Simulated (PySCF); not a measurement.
Several orderings of computed values.

Each SMILES stands for a single optimised conformer of the isolated species, non-relativistic unless stated. Electronic properties by PySCF.

Dipoles, sizes and rotational constants follow the conformer. The torsions of the flexible species, by atom-mapped SMILES:
- `[CH3:1][CH2:2][C@@H:3]([C:4]#[O+:5])[S:6]([CH3:7])(=[O:8])=[O:9]`: C1–C2–C3–C4 62°, C2–C3–S6–C7 69°
- `[CH3:1][CH2:2][Si@H:3]([CH2:4][S:5][CH3:6])[SiH2:7][F:8]`: C1–C2–Si3–C4 -177°, C2–Si3–C4–S5 149°, Si3–C4–S5–C6 66°, C2–Si3–Si7–F8 114°
- `[CH3:1][Si@:2]([SiH3:3])([C:4]#[N:5])[O:6][CH:7]=[O:8]`: C1–Si2–O6–C7 -132°, Si2–O6–C7–O8 1°
- `[CH3:1][CH2:2][Si:3]([SiH3:4])([SiH3:5])[CH2:6][NH:7][SiH3:8]`: C1–C2–Si3–Si4 -59°, C2–Si3–C6–N7 -67°, Si3–C6–N7–Si8 -142°
- `[CH2:1]=[CH:2][CH2:3][SiH2:4][C:5]#[C:6][C:7]#[C:8][CH:9]=[O:10]`: C1–C2–C3–Si4 -107°, C2–C3–Si4–C5 -60°
- `[CH3:1][CH2:2][Si@@H:3]([Cl:4])[S:5][CH2:6][C:7]([CH3:8])=[S:9]`: C1–C2–Si3–Cl4 62°, C2–Si3–S5–C6 -171°, Si3–S5–C6–C7 -175°, S5–C6–C7–C8 -65°
- `[SiH3:1][O:2][SiH2:3][SiH2:4][SH:5]`: Si1–O2–Si3–Si4 164°, O2–Si3–Si4–S5 -177°, H–S5–Si4–Si3 52°
- `[CH2:1]=[CH:2][SiH2:3][Si@H:4]([Cl:5])[N:6]([SiH3:7])[SiH3:8]`: C1–C2–Si3–Si4 -119°, C2–Si3–Si4–Cl5 -78°, Si3–Si4–N6–Si7 -92°
- `[CH2:1]=[C:2]([CH3:3])[SiH2:4][C:5]#[C:6][C:7]#[C:8][CH:9]=[O:10]`: C1–C2–Si4–C5 -4°

The conformers of `C[SiH2]C[C@@H](CF)[SiH2]S` aren't listed.

(1) Rank by smallest rotational constant, lowest first (GFN2-xTB).
A. `C(C#CC=O)#C[SiH2]CC=C`
B. `[Si@@]([SiH3])(OC=O)(C)C#N`
C. `N#C[SiH2]C#C[SiH3]`
D. `CC[C@@H](C#[O+])S(C)(=O)=O`
E. `CC[Si]([SiH3])([SiH3])CN[SiH3]`
F. `CC[Si@H](CSC)[SiH2]F`
G. `CC1=N[SiH2]O[SiH2]C1=O`
H. `FC(Cl)(Cl)Cl`

(2) Give the two extremes of that set in cm⁻¹.

(3) Rank by dipole moment, lowest first (PBE0/pcSseg-1 at GFN2-xTB geometries).
A. `C=C[SiH2][Si@H](Cl)N([SiH3])[SiH3]`
B. `CC[Si@H](CSC)[SiH2]F`
C. `[SiH3]O[SiH2][SiH2]S`
D. `C=CC[SiH2]C#CC#CC=O`
E. `CC[Si@@H](Cl)SCC(C)=S`

(4) Rank by HOMO energy, highest first (PBE0/pcSseg-1 at GFN2-xTB geometries).
A. `CC[Si]([SiH3])([SiH3])CN[SiH3]`
B. `C=C(C)[SiH2]C#CC#CC=O`
C. `CC[Si@H](CSC)[SiH2]F`
D. `CC[C@@H](C#[O+])S(C)(=O)=O`
E. `[SiH3]O[SiH2][SiH2]S`
F. `C[SiH2]C[C@@H](CF)[SiH2]S`

(5) Give the two extremes of that set in hartree.

(6) Rank by HOMO–LUMO gap, highest first (PBE0/pcSseg-1 at GFN2-xTB geometries).
A. `C[SiH2]C[C@@H](CF)[SiH2]S`
B. `C=C(C)[SiH2]C#CC#CC=O`
C. `CC[Si@H](CSC)[SiH2]F`
D. `C=CC[SiH2]C#CC#CC=O`
E. `[SiH3]O[SiH2][SiH2]S`
F. `CC[Si@@H](Cl)SCC(C)=S`
G. `Cl[Si@@H]([SiH2]C=C)N([SiH3])[SiH3]`

(7) Give the two extremes of that set in kcal/mol.

## Answers

(1) A (0.299 GHz), E (0.482 GHz), F (0.541 GHz), C (0.709 GHz), D (0.866 GHz), G (0.931 GHz), B (0.984 GHz), H (1.709 GHz).

(2) `C=CC[SiH2]C#CC#CC=O`: 0.0100 cm⁻¹; `FC(Cl)(Cl)Cl`: 0.0570 cm⁻¹.

(3) A (1.54 D), B (2.11 D), C (2.41 D), E (2.75 D), D (4.05 D).

(4) C (-6.13 eV), A (-6.57 eV), E (-7.14 eV), F (-7.31 eV), B (-7.87 eV), D (-13.66 eV).

(5) `CC[C@@H](C#[O+])S(C)(=O)=O`: -0.502 Eh; `CC[Si@H](CSC)[SiH2]F`: -0.225 Eh.

(6) A (7.64 eV), G (6.54 eV), E (6.19 eV), C (5.23 eV), B (5.10 eV), D (4.65 eV), F (4.22 eV).

(7) `CC[Si@@H](Cl)SCC(C)=S`: 97 kcal/mol; `C[SiH2]C[C@@H](CF)[SiH2]S`: 176 kcal/mol.

Run times: 13 timed runs behind this (inputs of 5 to 25 atoms) needed 7.7 s to 2 min of wall time each (median 61 s), on one thread of various Arm Neoverse processors (where recorded). Some hosts were shared, so the times are rough.
